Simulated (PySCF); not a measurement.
Geometry (Å), X unknown:
| atom | x | y | z |
| --- | --- | --- | --- |
| F1 | 2.32 | -0.91 | 0.58 |
| Al2 | 0.99 | -0.12 | 0.00 |
| X3 | -1.47 | -0.61 | 0.67 |
| H4 | 1.38 | 0.98 | -1.01 |
| H5 | -1.52 | 1.10 | 0.75 |
| H6 | -1.69 | -0.46 | -1.02 |

Total charge 0, multiplicity 1, GFN2-xTB geometry.

GIAO shieldings of the other atoms, PBE0, x2c-TZVPall-2c with free s on X and pcSseg-1 elsewhere, two-component X2C with screened spin–orbit coupling, gas phase (PySCF).

| atoms | spin-free (ppm) | with spin–orbit (ppm) |
| --- | --- | --- |
| F1 | 263.8 | 266.7 |
| H4 | 25.93 | 23.21 |
| H5/H6 | 29.31 | 32.44 |

The difference holds spin–orbit coupling and the nuclei's own spin-dependent field terms, which count from fluorine on.

What is X, and roughly what is its own shielding with spin–orbit coupling?

Results:

X is antimony (Sb); σ = 4564 ppm at X3. The compound is `[F][AlH][SbH2]`, AlFH₃Sb.

Of two timed runs behind this (inputs of 6 atoms), the shorter took 17 s of wall time and the longer 53 s, on one thread of Intel Xeon Platinum 8488C. The hosts were shared, so the times are rough.
